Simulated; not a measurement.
C₄H₂₀N₄NiO₂³⁺, that is cis-[Ni(H2O)2(en)2]2+ with one electron fewer. The state is a doublet with charge 3. Geometry PBE-D4/def2-SVP, that of the charge +2 triplet; atoms count from 1.

```xyz
31

Ni    0.3082   -0.1108   -0.2404
O     1.9367    0.8532   -1.3556
H     2.2847    0.5660   -2.2231
H     2.5316    1.5784   -1.0813
O     1.1619   -1.9635   -1.0533
H     2.1119   -2.1287   -1.2164
H     0.7093   -2.7430   -1.4309
N    -0.4252    1.7950    0.2954
C    -1.0145    2.3936   -0.9347
C    -1.8038    1.3236   -1.6742
N    -0.9089    0.1667   -1.9450
H    -1.1490    1.7480    1.0299
H     0.2858    2.4340    0.6820
H    -1.6568    3.2699   -0.7088
H    -0.1774    2.7533   -1.5671
H    -2.6512    0.9670   -1.0514
H    -2.2464    1.7413   -2.6026
H    -0.2993    0.3971   -2.7449
H    -1.4672   -0.6384   -2.2654
N     1.5391   -0.3939    1.4532
C     0.6822   -0.9224    2.5481
C    -0.3045   -1.9213    1.9621
N    -1.0718   -1.2586    0.8709
H     2.2531   -1.1007    1.2180
H     2.0761    0.4181    1.7919
H     1.2761   -1.3948    3.3583
H     0.1420   -0.0679    3.0076
H     0.2416   -2.7776    1.5165
H    -0.9672   -2.3292    2.7534
H    -1.8215   -0.6825    1.2853
H    -1.5755   -1.9720    0.3226
```

Single mean-field runs in def2-TZVP are fitted with def2-universal-jkfit. The charge 3 doublet is spin-contaminated (final ⟨S²⟩ up to 0.93, 0.75 for a pure state).

Question: Estimate the Mulliken populations of the heavy atoms from the PBE0/def2-TZVP orbitals of the program.

Answer: 
```
atom  charge (e)  spin (α − β)  d electrons
 Ni1        0.42          1.22         8.37
  O2       -0.65          0.02            –
  O5       -0.65          0.02            –
  N8       -0.35          0.03            –
  C9       -0.23         -0.01            –
 C10       -0.24          0.00            –
 N11       -0.28         -0.14            –
 N20       -0.28         -0.14            –
 C21       -0.24          0.00            –
 C22       -0.23         -0.01            –
 N23       -0.35          0.03            –
```
Mulliken values depend strongly on the basis.

Question: Where does the spin sit?

Answer: Summed by element: Ni 1.22, O 0.03, H -0.03, N -0.21, C -0.02, of 1 unpaired in all. Largest on single atoms: Ni1 1.22, N20 -0.14, N11 -0.14.

Question: And the Mayer bond orders between heavy atoms (over 0.3)?

Answer: Ni1–N8 0.62 (2.11 Å); Ni1–N11 0.62 (2.11 Å); Ni1–N20 0.62 (2.11 Å); Ni1–N23 0.62 (2.11 Å); N8–C9 0.91 (1.49 Å); C9–C10 1.00 (1.52 Å); C10–N11 0.91 (1.49 Å); N20–C21 0.91 (1.49 Å); C21–C22 1.00 (1.52 Å); C22–N23 0.91 (1.49 Å).
